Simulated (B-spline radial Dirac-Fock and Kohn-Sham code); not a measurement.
## Lr⁺: non-radiative channels of the 4p3/2 vacancy

System: lawrencium as Lr⁺, [Rn] 5f14 7s2.

Input file task.json (cfg lists n, l and occupation; rrms is the nuclear radius in fm):

```json
{"items": [{
  "Z": 103,
  "q": 1,
  "cfg": [[1, 0, 2], [2, 0, 2], [2, 1, 6], [3, 0, 2], [3, 1, 6], [3, 2, 10], [4, 0, 2], [4, 1, 6], [4, 2, 10], [4, 3, 14], [5, 0, 2], [5, 1, 6], [5, 2, 10], [5, 3, 14], [6, 0, 2], [6, 1, 6], [7, 0, 2]],
  "A": 266,
  "rrms": 5.9465,
  "do": ["binding", "quiet", "decay"],
  "holes": ["K", "L1", "L2", "L3", "M1", "M2", "M3", "M4", "M5", "N1", "N2", "N3", "N4", "N5", "N6", "N7"]
}]}
```

Launch: `python xray_run.py task.json out`

Level of theory: independent-particle radiative and Coulomb Auger rates from relativistic LDA hole-state orbitals, with Dirac-Fock energies; a radial finite-basis atomic code. Kinetic energies are configuration averages from the vacuum level; the two-hole energies are estimated from single-hole states.

| transition | kinetic energy (eV) | width (meV) | share (%) |
| --- | --- | --- | --- |
| N3-N5O3 | 59.33 | 1440 | 14.4 |
| N3-N4O4 | 116.4 | 220 | 2.2 |
| N3-N4O5 | 133.5 | 316 | 3.2 |
| N3-N5O4 | 193.5 | 1340 | 13.4 |
| N3-N5O5 | 211.9 | 1580 | 15.8 |
| N3-N6O1 | 286.2 | 133 | 1.3 |
| N3-N4O6 | 287.0 | 86.3 | 0.9 |
| N3-N4O7 | 289.8 | 82.8 | 0.8 |
| N3-N5P1 | 304.4 | 258 | 2.6 |
| N3-N7O1 | 307.6 | 311 | 3.1 |
| N3-N5P2 | 335.6 | 239 | 2.4 |
| N3-N5P3 | 356.5 | 186 | 1.9 |
| N3-N5O6 | 364.8 | 236 | 2.4 |
| N3-N5O7 | 367.7 | 284 | 2.9 |
| N3-N7O2 | 398.6 | 209 | 2.1 |
| N3-N6O3 | 496.1 | 558 | 5.6 |
| N3-N7O3 | 517.6 | 674 | 6.8 |
| N3-N7O5 | 670.1 | 114 | 1.1 |
| N3-N7O6 | 823.2 | 87.0 | 0.9 |
| N3-N7O7 | 826.3 | 101 | 1.0 |
| N3-O3O4 | 1000.2 | 101 | 1.0 |
| N3-O3O5 | 1019.2 | 133 | 1.3 |
| N3-O3O6 | 1169.4 | 87.5 | 0.9 |
| N3-O3O7 | 1172.6 | 105 | 1.0 |

Coster-Kronig rates are the weakest part of this model and often come out 1.5 to 2.5 times too large. The listed channels hold 89 % of the non-radiative rate. Summed by principal shells, of 9.98 eV in all: NNO 80.0 %, NNP 10.4 %, NOO 7.4 %, NOP 1.0 %, NNN 0.6 %, NNQ 0.5 %.

Values without a named source are computed, but for edge energies of neutral atoms, which are taken from tables.
